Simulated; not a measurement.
The numbers below are computed, except where a source is named.
The fermium ion Fm20+, configuration [Hg].

Level of theory: non-relativistic Kohn-Sham, PBE, spin-polarised, spherical densities, point nucleus; relativity is left out, which matters for an element this heavy (a radial shooting solver on a logarithmic mesh with Libxc functionals).

Energy parts (eV):
part                       energy
total                  -847813.74
kinetic                 847679.61
electron-nucleus      -1974704.44
Hartree                 292287.55
exchange-correlation    -13076.46

Orbitals (lengths in bohr, moments of r in powers of bohr):
1s: occ. 2; eigenvalue (eV) -119911.2; <r> 0.01511
2s: occ. 2; eigenvalue (eV) -21529.96; <r> 0.06306
2p: occ. 6; eigenvalue (eV) -20903.04; <r> 0.05312
3s: occ. 2; eigenvalue (eV) -5914.522; <r> 0.1559
3p: occ. 6; eigenvalue (eV) -5602.700; <r> 0.1475
3d: occ. 10; eigenvalue (eV) -5020.080; <r> 0.1274
4s: occ. 2; eigenvalue (eV) -1883.710; <r> 0.3270
4p: occ. 6; eigenvalue (eV) -1735.330; <r> 0.3249
4d: occ. 10; eigenvalue (eV) -1457.708; <r> 0.3178
4f: occ. 14; eigenvalue (eV) -1070.773; <r> 0.2981
5s: occ. 2; eigenvalue (eV) -739.1701; <r> 0.6387
5p: occ. 6; eigenvalue (eV) -676.1946; <r> 0.6546
5d: occ. 10; eigenvalue (eV) -562.4999; <r> 0.6903
6s: occ. 2; eigenvalue (eV) -379.7214; <r> 1.139

The highest occupied level is 6s at -379.72 eV. The electron density at the nucleus is 7.242e+05 e/bohr^3. For comparison, the ionisation energy in NIST's Atomic Spectra Database is 430 eV (theoretical). In exact Kohn-Sham theory the highest level is minus the ionisation energy, but local and semilocal functionals leave it too shallow, through self-interaction and a potential that decays too fast; potentials with the right tail come closer. The density falls to 0.001 e/bohr^3 at r = 2.10 bohr. Summed over all electrons, <r^2> = 15.98 bohr^2, which gives a Langevin (diamagnetic) susceptibility term of -12.7 x 10^-6 cm^3/mol. Virial ratio -V/T = 2.00016.

Time and hardware: the calculation behind this took 0.21 s of wall time on one thread (processor not recorded).
